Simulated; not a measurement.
Results of a calculation; reference values are marked as such.
Species: Ta. Configuration: [Xe] 4f14 5d3 6s2. Code: a radial shooting solver on a logarithmic mesh with Libxc functionals. Model: Dirac Kohn-Sham, OLYP, spin-unpolarised, spherical densities, point nucleus; open shells are shared between the two j in proportion to 2j + 1.

Spin-orbit splittings of the eigenvalues, e(l+1/2) - e(l-1/2), with zeta = 2 splitting/(2l+1) and mean radii in bohr:

shell  occ.  splitting (eV)  zeta (eV)  <r> j=l-1/2  <r> j=l+1/2
2p        6            1270      846.7      0.06487      0.07271
3p        6           273.6      182.4       0.1942       0.2088
3d       10           59.67      23.87       0.1828       0.1873
4p        6           63.08      42.05       0.4642       0.4974
4d       10           11.60      4.642       0.5160       0.5275
4f       14           1.997     0.5706       0.6317       0.6425
5p        6           8.817      5.878        1.217        1.324
5d        3          0.6030     0.2412        2.173        2.289
6p        0          0.3650     0.2433        4.958        5.643

Time and hardware: the run behind this took 0.31 s on one thread (processor not recorded).
